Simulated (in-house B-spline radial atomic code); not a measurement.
# RPA and G0W0 on B3LYP (VWN-RPA): At VIII (At7+)

Configuration [Xe] 4f14 5d10, mean-field start B3LYP (VWN-RPA). Computed with an all-electron radial atomic-structure program (B-spline basis): all electrons, scalar-relativistic (spin-free one-electron X2C), finite nucleus, each spin shell either full or empty, empty states to l = 9 with an (l + 1/2)⁻⁴ tail; G0W0 by contour deformation at full frequency.

Without the two-electron picture change, the correlation of inner shells comes somewhat too large for so heavy an element.

Command:
```bash
python run_gw.py task.json out
```
Settings (radii: box in bohr, nucleus in fm):
```
Z                        85
electrons                78
configuration            [Xe] 4f14 5d10
hamiltonian              x2c
method                   b3lyp
lmax                     9
rms_radius               5.53912
spin_polarised           False
box_radius               8.41
intervals                65
```

Time taken, with all properties: 5.1 s on 1 thread of Arm Neoverse V1, with other jobs on the host.

Energies (hartree):

```
                                     term         value
                         mean-field total  -22862.92963
Hartree-Fock functional on these orbitals  -22856.52417
                      direct second order       -7.8786
                    second-order exchange        1.9567
                         SOSEX correction         1.864
```

Task: What is the RPA correlation energy, and what remains with SOSEX?

Result: RPA gives -7.0601 hartree (-2.46 eV per electron); RPA + SOSEX gives -5.196, and the second-order doubles -5.9219 hartree (no singles). RPA lacks exchange-type terms and so overcorrelates at short range.

Quasi-particle levels (eV):

| level | occupied | mean field | Σx - vxc | Σc | QP weight | G0W0 |
| --- | --- | --- | --- | --- | --- | --- |
| 5d | yes | -125.30 | -7.96 | ? | ? | ? |
| 6s | no | -92.89 | 7.89 | -2.63 | 0.980 | -87.63 |

G0W0 = mean field + (Σx - vxc) + Σc, with Σc (partial-wave tail included) taken at the quasi-particle energy. Only the outer levels were computed. Levels of low weight are left out.

Task: Where does G0W0 put 5d?

Result: At -133.71 eV, with Σc = -0.44 eV and a quasi-particle weight of 0.968. The tabulated removal energy is 130.1 ± 2.1 eV (NIST, tabulated theory); the calculation leaves out spin-orbit coupling, Breit and QED terms, and what these don't explain is the method's own error.
